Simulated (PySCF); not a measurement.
# Quadrupolar nuclei of In(NMe3)Me3 in NMR

In(NMe3)Me3, C6H18InN.
Structure used (PBE0-D3(BJ)/def2-SVP), in Å, numbered top down from 1:
```
atom  x, y, z in Å
In1    0.0017    0.0106   -1.3195
N2    -0.0095   -0.0089    1.1265
C3     0.7379   -1.1797    1.5653
C4     0.6238    1.2195    1.5871
C5    -1.3962   -0.0794    1.5666
H6     0.7720   -1.2491    2.6704
H7     1.7671   -1.1285    1.1837
H8     0.2686   -2.0902    1.1685
H9     1.6509    1.2738    1.2013
H10    0.0671    2.0883    1.2091
H11    0.6569    1.2696    2.6931
H12   -1.9507    0.7916    1.1904
H13   -1.8666   -0.9877    1.1655
H14   -1.4711   -0.0969    2.6718
C15    2.1750    0.0099   -1.5718
H16    2.4202    0.1134   -2.6411
H17    2.6339   -0.9275   -1.2209
H18    2.6546    0.8521   -1.0482
C19   -1.0803    1.8920   -1.5937
H20   -1.2810    2.0485   -2.6659
H21   -0.4988    2.7581   -1.2406
H22   -2.0541    1.8915   -1.0789
C23   -1.0925   -1.8615   -1.6074
H24   -2.1314   -1.7942   -1.2480
H25   -0.6038   -2.7140   -1.1101
H26   -1.1352   -2.0952   -2.6834
```

Computed at PBE0/pcSseg-1 (def2-TZVP on In) (PySCF, non-relativistic but for the core potentials past Kr):

| atom | environment | nucleus | spin I | Q (b) | CQ = χzz (MHz) | η |
| --- | --- | --- | --- | --- | --- | --- |
| N2 | nitrogen bonded to 3 C and In | 14N | 1 | 0.02044 | -4.617 | 0.001 |

Work back to Vxx, Vyy and Vzz; CQ/MHz = 234.96 (Q/b)(Vzz/au).

Vxx = −Vzz(1 − η)/2 and Vyy = −Vzz(1 + η)/2, in au:

```tsv
atom	Vxx (au)	Vyy (au)	Vzz (au)	Vzz (10²¹ V/m²)
N2	0.480	0.481	-0.961	-9.34
```

Give the quadrupolar product PQ = |CQ|√(1 + η²/3), the quadrupolar frequency νQ = 3|CQ|/[2I(2I − 1)] and the Larmor frequency ν0 = |g| × 7.62259 MHz/T × B at 9.4 T, with g(14N) = 0.40376.

```json
{"atom": "N2", "PQ (MHz)": "4.617", "νQ (MHz)": "6.925", "ν0 (MHz)": "28.93", "νQ/ν0": "0.239"}
```

For N2: PQ = 4.617 × 1.0000, νQ = 4.617 × 1.5000, ν0 = 3.0777 MHz/T × 9.4 T.

Take a correlation time of 8 ps, isotropic tumbling and extreme narrowing. What quadrupolar relaxation rates and linewidths follow?

Rate = (3π²/10) PQ² τc (2I + 3)/[I²(2I − 1)], the same for T1 and T2; width = rate/π.

| site | spin factor (2I + 3)/[I²(2I − 1)] | 1/T1 (s⁻¹) | T1 (ms) | linewidth (Hz) |
| --- | --- | --- | --- | --- |
| 14N at N2 | 5.000 | 2520 | 0.396 | 803 |

The couplings are those of the rigid, isolated species; surroundings and motion change them. Atoms past krypton carry effective core potentials; spin–orbit coupling is left out. A larger basis could move these couplings by a tenth or more.

The PBE0/pcSseg-1 In:def2-TZVP NMR shielding run behind this (26 atoms in its input) took 1.8 min of wall time on one thread of Intel Xeon Platinum 8259CL, with a peak memory of 1.4 GiB. The host was shared with other jobs, which can slow a run.
